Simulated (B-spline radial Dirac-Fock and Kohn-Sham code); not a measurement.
# Rn¹³⁺: scattering cross sections and density moments

System: the Rn¹³⁺ ion, 1s2 2s2 2p6 3s2 3p6 3d10 4s2 4p6 4d10 4f14 5s2 5p6 5d5.

The run's input, task.json:

```json
{"items": [{
  "Z": 86,
  "q": 13,
  "cfg": [[1, 0, 2], [2, 0, 2], [2, 1, 6], [3, 0, 2], [3, 1, 6], [3, 2, 10], [4, 0, 2], [4, 1, 6], [4, 2, 10], [4, 3, 14], [5, 0, 2], [5, 1, 6], [5, 2, 5]],
  "A": 222,
  "rrms": 5.6915,
  "do": ["scatter"],
  "s": [0.0, 0.08, 0.09, 0.11, 0.13, 0.16, 0.19, 0.23, 0.28, 0.34, 0.41, 0.49, 0.6, 0.72, 0.87, 1.05, 1.26, 1.53, 1.84, 2.22, 2.68, 3.24, 3.91],
  "pz": [0, 0.1, 0.2, 0.3, 0.4, 0.5, 0.6, 0.8, 1.0, 1.2, 1.4, 1.6, 1.8, 2.0, 2.5, 3.0, 4.0, 5.0, 7.0, 10.0, 15.0, 20.0, 30.0, 40.0, 60.0, 100.0],
  "hv_scatter": [2000, 5000, 8047.8, 30000, 50000, 100000, 200000, 500000]
}]}
```

Run with: `python xray_run.py task.json out`

The computed values come from a radial finite-basis atomic code: Dirac-Fock orbitals of the configuration average with a finite nucleus.

- Sum of ⟨r⟩: 27.20 bohr
- Sum of ⟨r²⟩: 17.37 bohr²
- Sum of ⟨1/r⟩: 690.44 per bohr
- Langevin diamagnetic susceptibility: -13.8 × 10⁻⁶ cm³/mol
- Lamb shielding (α²/3)Σ⟨1/r⟩: 12260 ppm

Coherent scattering is the Thomson cross section weighted by f₀², without anomalous dispersion; incoherent scattering is Klein-Nishina weighted by S. The Lamb formula is the non-relativistic shielding expression. Electron correlation is left out. A dash stands where the photon energy is too low for the impulse approximation behind that column.

| hν (keV) | coherent (b) | incoherent (b) | incoherent per electron (b) |
| --- | --- | --- | --- |
| 2 | 3391 | – | – |
| 5 | 2785 | 4.141 | 0.0567 |
| 8.0478 | 2140 | 7.648 | 0.105 |
| 30 | 521.9 | 21.96 | 0.301 |
| 50 | 251.4 | 26.78 | 0.367 |
| 100 | 82.22 | 29.19 | 0.400 |
| 200 | 24.38 | 26.97 | 0.369 |
| 500 | 4.489 | 20.46 | 0.280 |

Incoherent scattering overtakes coherent scattering between 100 and 200 keV.
